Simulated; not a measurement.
## Nudged elastic band run: Cl₂H₅NSi

input.yaml

```yaml
crystal:
  periodic: [false, false, false]
  atoms:
    - { symbol: Si, position_ang: [-0.363371, -0.510685, -0.017535] }
    - { symbol: "N", position_ang: [-0.109274, -0.0877, 1.606761] }
    - { symbol: H, position_ang: [-0.863896, 0.211487, 2.193885] }
    - { symbol: H, position_ang: [0.643372, -0.484041, 2.136407] }
    - { symbol: H, position_ang: [0.891002, -0.475178, -0.767253] }
    - { symbol: Cl, position_ang: [-1.721096, 0.821883, -0.80361] }
    - { symbol: Cl, position_ang: [-1.152102, -2.409268, -0.275283] }
    - { symbol: H, position_ang: [1.829678, 3.143649, 1.883981] }
    - { symbol: H, position_ang: [1.399686, 2.542253, 1.775947] }
basis:
  gaussian: { orbitals: def2-SVP }
hamiltonian:
  xc: hf
neb:
  order_check: false
  images: 9
  f_tol: 0.05
  max_iterations: 60
  final_atoms:
    - { symbol: Si, position_ang: [-0.39006229, 0.45008788, -0.46510929] }
    - { symbol: "N", position_ang: [0.75386168, 0.22322104, 2.3771235] }
    - { symbol: H, position_ang: [0.13615653, -0.44678218, 2.80320585] }
    - { symbol: H, position_ang: [1.69187579, -0.12380826, 2.4862897] }
    - { symbol: H, position_ang: [0.80243259, -0.39215182, -0.48968655] }
    - { symbol: Cl, position_ang: [-0.94265258, 0.72239463, -2.4508771] }
    - { symbol: Cl, position_ang: [-1.95424241, -0.53939335, 0.45992903] }
    - { symbol: H, position_ang: [-0.23035402, 1.78831367, 0.09680468] }
    - { symbol: H, position_ang: [0.6869837, 1.0705184, 2.91562016] }
  initial_path:
    images:
      - { positions_ang: [[-0.363371, -0.510685, -0.017535], [-0.109274, -0.0877, 1.606761], [-0.863896, 0.211487, 2.193885], [0.643372, -0.484041, 2.136407], [0.891002, -0.475178, -0.767253], [-1.721096, 0.821883, -0.80361], [-1.152102, -2.409268, -0.275283], [1.829678, 3.143649, 1.883981], [1.399686, 2.542253, 1.775947]] }
      - { positions_ang: [[-0.30344056, -0.41919219, -0.00843341], [-0.0688281, -0.05327291, 1.72299431], [-0.84013836, 0.14051584, 2.31424807], [0.71620779, -0.31133639, 2.23617515], [0.96767344, -0.39987916, -0.72473231], [-1.59788172, 0.98689396, -0.78637737], [-1.14687425, -2.29182727, -0.3191953], [1.59247453, 2.81615972, 1.59415676], [1.23480624, 2.28433841, 1.7044641]] }
      - { positions_ang: [[-0.24351012, -0.32769939, 0.00066818], [-0.02838221, -0.01884582, 1.83922762], [-0.81638073, 0.06954468, 2.43461115], [0.78904357, -0.13863179, 2.3359433], [1.04434489, -0.32458032, -0.68221163], [-1.47466744, 1.15190493, -0.76914474], [-1.1416465, -2.17438655, -0.3631076], [1.35527106, 2.48867043, 1.30433252], [1.06992648, 2.02642382, 1.6329812]] }
      - { positions_ang: [[-0.18357969, -0.23620658, 0.00976977], [0.01206369, 0.01558128, 1.95546093], [-0.79262309, -0.00142648, 2.55497422], [0.86187936, 0.03407282, 2.43571145], [1.12101633, -0.24928149, -0.63969094], [-1.35145316, 1.31691589, -0.75191211], [-1.13641876, -2.05694582, -0.4070199], [1.11806759, 2.16118115, 1.01450829], [0.90504672, 1.76850923, 1.5614983]] }
      - { positions_ang: [[-0.12364925, -0.14471377, 0.01887136], [0.05250959, 0.05000837, 2.07169424], [-0.76886546, -0.07239764, 2.67533729], [0.93471515, 0.20677742, 2.5354796], [1.19768778, -0.17398265, -0.59717025], [-1.22823888, 1.48192686, -0.73467949], [-1.13119101, -1.93950509, -0.4509322], [0.88086412, 1.83369186, 0.72468405], [0.74016696, 1.51059465, 1.4900154]] }
      - { positions_ang: [[-0.06371881, -0.05322097, 0.02797294], [0.09295548, 0.08443546, 2.18792754], [-0.74510782, -0.1433688, 2.79570036], [1.00755094, 0.37948203, 2.63524776], [1.27435922, -0.09868381, -0.55464957], [-1.1050246, 1.64693782, -0.71744686], [-1.12596326, -1.82206437, -0.4948445], [0.64366065, 1.50620258, 0.43485981], [0.5752872, 1.25268006, 1.41853251]] }
      - { positions_ang: [[-0.1289875, 0.0474408, -0.0706435], [0.22513672, 0.11219257, 2.22576674], [-0.56885495, -0.20405148, 2.79720146], [1.14441591, 0.27882397, 2.60545615], [1.1799739, -0.15737741, -0.54165696], [-1.0725502, 1.46202918, -1.06413291], [-1.29161909, -1.56553017, -0.30388979], [0.46885772, 1.56262479, 0.36724878], [0.5976265, 1.21624773, 1.71795004]] }
      - { positions_ang: [[-0.1942562, 0.14810257, -0.16925995], [0.35731796, 0.13994969, 2.26360593], [-0.39260208, -0.26473415, 2.79870256], [1.28128088, 0.17816591, 2.57566453], [1.08558857, -0.21607101, -0.52866436], [-1.04007579, 1.27712054, -1.41081895], [-1.45727492, -1.30899596, -0.11293509], [0.29405479, 1.61904701, 0.29963776], [0.6199658, 1.17981539, 2.01736757]] }
      - { positions_ang: [[-0.2595249, 0.24876434, -0.26787639], [0.4894992, 0.16770681, 2.30144512], [-0.21634921, -0.32541683, 2.80020366], [1.41814585, 0.07750786, 2.54587292], [0.99120324, -0.27476461, -0.51567175], [-1.00760139, 1.09221191, -1.757505], [-1.62293075, -1.05246176, 0.07801962], [0.11925185, 1.67546923, 0.23202673], [0.6423051, 1.14338306, 2.3167851]] }
      - { positions_ang: [[-0.32479359, 0.34942611, -0.36649284], [0.62168044, 0.19546392, 2.33928431], [-0.04009634, -0.38609951, 2.80170475], [1.55501082, -0.0231502, 2.51608131], [0.89681791, -0.33345821, -0.50267915], [-0.97512698, 0.90730327, -2.10419105], [-1.78858658, -0.79592756, 0.26897433], [-0.05555108, 1.73189145, 0.16441571], [0.6646444, 1.10695073, 2.61620263]] }
      - { positions_ang: [[-0.39006229, 0.45008788, -0.46510929], [0.75386168, 0.22322104, 2.3771235], [0.13615653, -0.44678218, 2.80320585], [1.69187579, -0.12380826, 2.4862897], [0.80243259, -0.39215182, -0.48968655], [-0.94265258, 0.72239463, -2.4508771], [-1.95424241, -0.53939335, 0.45992903], [-0.23035402, 1.78831367, 0.09680468], [0.6869837, 1.0705184, 2.91562016]] }
```

Run as:

```bash
$ dft run input.yaml --threads 1 --pin off --max-ram 2048MiB --backend cpu --events-out ev --progress --plain --runs-dir out
```

Output, in part (warnings, iteration lines, the closing report on the highest movable image, with atoms numbered from 0):

```
NEB end point (image 0): max|allowed force component| = 5.431e-3 eV/Å (the criterion of neb.relax_end_points is 1.000e-2)
NEB end point (image 10): max|allowed force component| = 4.925e-3 eV/Å (the criterion of neb.relax_end_points is 1.000e-2)
NEB iter   1: max|band force component| = 5.603e0 eV/Å  barrier→ = 5.7143 eV  barrier← = 5.6237 eV  Δτ_max = 0.2000 Å  (377 SCF iters)
NEB iter   2: max|band force component| = 2.540e0 eV/Å  barrier→ = 3.1990 eV  barrier← = 3.1084 eV  Δτ_max = 0.2000 Å  (281 SCF iters)
NEB iter   3: max|band force component| = 4.110e0 eV/Å  barrier→ = 2.4861 eV  barrier← = 2.3954 eV  Δτ_max = 0.1000 Å  (275 SCF iters)
NEB iter   4: max|band force component| = 1.132e0 eV/Å  barrier→ = 2.0999 eV  barrier← = 2.0093 eV  Δτ_max = 0.2000 Å  (282 SCF iters)
NEB iter   5: max|band force component| = 8.921e-1 eV/Å  barrier→ = 2.7417 eV  barrier← = 2.6511 eV  Δτ_max = 0.1974 Å  (281 SCF iters)
NEB iter   6: max|band force component| = 1.578e0 eV/Å  barrier→ = 3.1088 eV  barrier← = 3.0182 eV  Δτ_max = 0.1013 Å  (282 SCF iters)
NEB iter   7: max|band force component| = 1.221e0 eV/Å  barrier→ = 2.9255 eV  barrier← = 2.8349 eV  Δτ_max = 0.1026 Å  (271 SCF iters)
NEB iter   8: max|band force component| = 1.994e0 eV/Å  barrier→ = 2.6884 eV  barrier← = 2.5978 eV  Δτ_max = 0.0504 Å  (281 SCF iters)
NEB iter   9: max|band force component| = 1.336e0 eV/Å  barrier→ = 2.5995 eV  barrier← = 2.5089 eV  Δτ_max = 0.1002 Å  (283 SCF iters)
NEB iter  10: max|band force component| = 1.986e0 eV/Å  barrier→ = 2.2960 eV  barrier← = 2.2054 eV  Δτ_max = 0.0500 Å  (274 SCF iters)
NEB iter  11: max|band force component| = 1.297e0 eV/Å  barrier→ = 2.1290 eV  barrier← = 2.0384 eV  Δτ_max = 0.1000 Å  (269 SCF iters)
NEB iter  12: max|band force component| = 1.091e0 eV/Å  barrier→ = 1.8715 eV  barrier← = 1.7808 eV  Δτ_max = 0.1006 Å  (272 SCF iters)
NEB iter  13: max|band force component| = 1.349e0 eV/Å  barrier→ = 1.8764 eV  barrier← = 1.7858 eV  Δτ_max = 0.0500 Å  (272 SCF iters)
NEB iter  14: max|band force component| = 1.967e0 eV/Å  barrier→ = 1.9903 eV  barrier← = 1.8996 eV  CI = image 4  Δτ_max = 0.1002 Å  (279 SCF iters)
NEB iter  15: max|band force component| = 2.215e0 eV/Å  barrier→ = 2.0314 eV  barrier← = 1.9408 eV  CI = image 4  Δτ_max = 0.1969 Å  (273 SCF iters)
NEB iter  16: max|band force component| = 2.148e0 eV/Å  barrier→ = 2.3143 eV  barrier← = 2.2236 eV  CI = image 4  Δτ_max = 0.2000 Å  (277 SCF iters)
NEB iter  17: max|band force component| = 1.444e0 eV/Å  barrier→ = 2.9088 eV  barrier← = 2.8182 eV  CI = image 4  Δτ_max = 0.1174 Å  (277 SCF iters)
NEB iter  18: max|band force component| = 5.492e-1 eV/Å  barrier→ = 2.7541 eV  barrier← = 2.6634 eV  CI = image 4  Δτ_max = 0.0976 Å  (275 SCF iters)
NEB iter  19: max|band force component| = 5.126e-1 eV/Å  barrier→ = 2.7534 eV  barrier← = 2.6628 eV  CI = image 4  Δτ_max = 0.0487 Å  (255 SCF iters)
NEB iter  20: max|band force component| = 3.191e-1 eV/Å  barrier→ = 2.7308 eV  barrier← = 2.6401 eV  CI = image 4  Δτ_max = 0.0336 Å  (255 SCF iters)
NEB iter  21: max|band force component| = 2.139e-1 eV/Å  barrier→ = 2.7198 eV  barrier← = 2.6292 eV  CI = image 4  Δτ_max = 0.0324 Å  (250 SCF iters)
NEB iter  22: max|band force component| = 1.647e-1 eV/Å  barrier→ = 2.7147 eV  barrier← = 2.6241 eV  CI = image 4  Δτ_max = 0.0154 Å  (241 SCF iters)
NEB iter  23: max|band force component| = 1.243e-1 eV/Å  barrier→ = 2.7127 eV  barrier← = 2.6221 eV  CI = image 4  Δτ_max = 0.0968 Å  (216 SCF iters)
NEB iter  24: max|band force component| = 1.852e-1 eV/Å  barrier→ = 2.7119 eV  barrier← = 2.6213 eV  CI = image 4  Δτ_max = 0.0487 Å  (236 SCF iters)
NEB iter  25: max|band force component| = 6.298e-2 eV/Å  barrier→ = 2.7116 eV  barrier← = 2.6209 eV  CI = image 4  Δτ_max = 0.0630 Å  (247 SCF iters)
NEB iter  26: max|band force component| = 8.628e-2 eV/Å  barrier→ = 2.7114 eV  barrier← = 2.6208 eV  CI = image 4  Δτ_max = 0.0261 Å  (233 SCF iters)
NEB iter  27: max|band force component| = 2.280e-2 eV/Å  barrier→ = 2.7114 eV  barrier← = 2.6208 eV  CI = image 4  Δτ_max = 0.0000 Å  (516 SCF iters)
Total energy: -34418.98531895 eV, -1264.8743804453 hartree
Atom 0 at     0.045315     0.183563     0.117565 Å, force     0.006443    -0.001685    -0.002138 eV/Å
Atom 1 at     0.128280     0.217891     1.956535 Å, force    -0.003230     0.002544    -0.014615 eV/Å
Atom 2 at    -0.755314     0.411847     2.404094 Å, force     0.007674    -0.003123     0.012535 eV/Å
Atom 3 at     0.575879    -0.560048     2.417795 Å, force    -0.008698    -0.002408     0.005192 eV/Å
Atom 4 at     1.282210    -0.031229    -0.623652 Å, force    -0.001080    -0.000357     0.000721 eV/Å
Atom 5 at    -1.521224     1.300489    -0.625350 Å, force     0.002134     0.002803     0.001029 eV/Å
Atom 6 at    -0.762966    -1.781217    -0.082175 Å, force     0.000416    -0.003742    -0.000145 eV/Å
Atom 7 at     0.860344     1.767452     0.612284 Å, force    -0.004142     0.002030     0.001061 eV/Å
Atom 8 at     0.701475     1.243653     1.556204 Å, force     0.000483     0.003937    -0.003640 eV/Å
Dipole moment:     0.256606     0.019521     0.796428 e Å
```

It converged. Neighbouring images differ by up to 2.2 eV, so the band resolves the path poorly. A vibrational analysis at the climbing image gives one clearly imaginary mode, 1949i cm⁻¹: a first-order saddle point. The orbitals stay closed-shell, which can raise the energy where a bond breaks towards radicals; this wasn't checked here.

Final band (atoms are numbered from 1 in the order of the input):

```tsv
image	path coordinate (Å)	energy (kcal/mol)	Si1–N2 (Å)	H8–H9 (Å)	Si1–H8 (Å)
0	0.00	0.0	1.70	0.75	4.67
1	0.91	0.1	1.70	0.75	4.18
2	1.82	1.3	1.70	0.75	3.38
3	2.73	12.2	1.71	0.75	2.58
4	3.65	62.5	1.84	1.09	1.85
5	4.56	27.4	1.99	2.06	1.52
6	5.47	23.3	2.17	2.31	1.48
7	6.39	11.2	2.54	2.54	1.46
8	7.30	2.6	2.88	3.02	1.46
9	8.21	2.1	3.06	3.15	1.46
10	9.13	2.1	3.07	3.05	1.46
```

Run time: 6.7 min on 1 thread of Arm Neoverse V1, with other jobs on the host, peak memory 0.18 GiB.
